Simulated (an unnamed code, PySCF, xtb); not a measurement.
Stretching the Zn1–H2 bond in H2Zn (SMILES [ZnH2]) (multiplicity 1 held, fragments rigid). Energies count from the point at 1.544 Å.
Geometry at that point (charge 0, multiplicity 1):
```xyz
3

Zn     0.000     0.000     0.000
H      0.000     0.000     1.544
H      0.000     0.000    -1.544
```

```
level                                   energy at R = 4.941 Å (kcal/mol)  cost
--------------------------------------  --------------------------------  ----
GFN2-xTB                                                           96.67     -
R-HF/3-21G                                                        143.57     -
R-HF/def2-TZVPP                                                   137.50     -
U-HF/def2-TZVPP                                                    58.73     -
R-B3LYP/def2-TZVPP                                                110.05    ×1
U-B3LYP/def2-TZVPP                                                 80.38     -
R-wB97X-V/def2-TZVPP                                              137.16    ×2
U-wB97X-V/def2-TZVPP                                               83.86     -
R-MP2/def2-TZVPP                                                  119.98     -
U-SCS-MP2/def2-TZVPP                                               81.18     -
R-CCSD/def2-TZVPP                                                  88.61     -
U-CCSD(T)/def2-TZVPP                                               80.88     -
SC-NEVPT2 on CASSCF(2,2)/def2-TZVPP                                78.38     -
FIC-MRCISD+Q on CASSCF(2,2)/def2-TZVPP                             81.29     -
```

The rows run from 58.73 (U-HF/def2-TZVPP) to 143.57 kcal/mol (R-HF/3-21G). At so long a bond, coupled cluster on a closed-shell reference breaks down: R-CCSD ends too high (88.61 kcal/mol, against 81.29 from FIC-MRCISD+Q), which is a failure of the method and not the bond's true energy.

Restricted levels (R-, RO-) in cc, def2 and unpolarised 6-31G sets keep to the state of the molecule at rest. U- levels take the lowest unrestricted solution at each point, which mixes spins at long bonds. Active spaces are followed from a long bond inwards. Levels need not reach the same state.

Cores are frozen in the correlated methods. Rows in 3-21G carry no dispersion term and start afresh at each structure; the Pople sets are all-electron and without relativity.

Doubts at one or more of the structures used: a restricted determinant that unrestricted orbitals would lower (R-HF/3-21G, R-HF/def2-TZVPP, R-B3LYP/def2-TZVPP, R-wB97X-V/def2-TZVPP, R-MP2/def2-TZVPP, R-CCSD/def2-TZVPP); a spin-contaminated determinant (U-HF/def2-TZVPP, U-B3LYP/def2-TZVPP, U-wB97X-V/def2-TZVPP, U-SCS-MP2/def2-TZVPP, U-CCSD(T)/def2-TZVPP); other coupled-cluster roots lie near (R-CCSD/def2-TZVPP); T1 above 0.05 (R-CCSD/def2-TZVPP).

The values were computed with the unnamed code (Gaussian orbitals); PySCF for 3-21G rows; xtb for the GFN methods. Values without a source in brackets are computed. The GFN methods have no spin term and hold the electronic entropy of 300 K.

Costs are rough ratios of core time to R-PBE/def2-TZVPP (about 2.1 s over the structures, on one shared machine); a dash marks a level with no comparable run of its own.

The unnamed code is a quantum-chemistry and plane-wave program.
